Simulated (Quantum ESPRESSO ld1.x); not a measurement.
Species: Np29+. Configuration: [Kr] 4d10 4f14 5s2 5p2. Method: Dirac Kohn-Sham, LDA (Slater exchange, Perdew-Zunger correlation), spin-unpolarised, spherical densities, point nucleus; open shells are shared between the two j in proportion to 2j + 1; computed with ld1.x of Quantum ESPRESSO 7.5.

X-ray form factor f0, the Fourier transform of the density (f0(0) = 64):

sin(theta)/lambda (1/angstrom),f0 (electrons)
0.05,63.882
0.1,63.531
0.15,62.953
0.2,62.160
0.25,61.167
0.3,59.993
0.4,57.189
0.5,53.930
0.6,50.405
0.8,43.206
1,36.560
1.25,29.664
1.5,24.417
2,17.886

Cost: the run behind this took 1.5 s on one thread (processor not recorded).
